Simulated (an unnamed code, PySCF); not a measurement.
C4H10Si2. Atoms are numbered in the order given.

```xyz
16

C      3.6195    -0.9130    -0.0917
C      2.5614    -0.3149     0.4732
Si     1.2941     0.6829    -0.4819
C     -0.4124    -0.0932    -0.3420
C     -1.4812     0.5158     0.2081
Si    -3.1798    -0.2670     0.3667
H      3.8169    -0.8412    -1.1676
H      4.3391    -1.5003     0.4905
H      2.4213    -0.4287     1.5571
H      1.1948     2.0739     0.0539
H      1.7343     0.7235    -1.9095
H     -0.5352    -1.1183    -0.7231
H     -1.3551     1.5401     0.5906
H     -4.2055     0.5443    -0.3557
H     -3.5944    -0.3423     1.8002
H     -3.1405    -1.6423    -0.2093
```
Charge 0, spin multiplicity 1.

Geometry optimised at B3LYP-D3(BJ)/def2-SVP. The structure was generated by enumeration; whether it is a known compound was not checked. One conformer was computed; it need not be the lowest.

Vertical ionisation energy (IE) and electron affinity (EA) in eV. Rows of orbital energies are one-electron estimates. Where ΔSCF, EOM or ADC give a negative EA the extra electron is unbound and the value depends on the basis.

| level | IE | EA |
|---|---|---|
| −ε(HOMO), −ε(LUMO), r2SCAN/def2-TZVP (PySCF) | 6.92 | 1.89 |
| −ε(HOMO), −ε(LUMO), PBE/def2-TZVP (PySCF) | 6.71 | 2.04 |
| ΔSCF, PBE0/def2-SVPD (unnamed code), final states of multiplicity 2 and 2 | 9.47 | -0.46 |
| ΔSCF, PBE/def2-SVPD (unnamed code), final states of multiplicity 2 and 2 | 9.14 | -0.26 |

Task: What vertical singlet–triplet gap does ΔSCF give with PBE0/def2-SVPD (unnamed code) and with PBE/def2-SVPD (unnamed code)? (An estimate is asked for; the answer gives what the named calculation found.)

Result: 3.90 and 4.01 eV (triplet above singlet where positive).
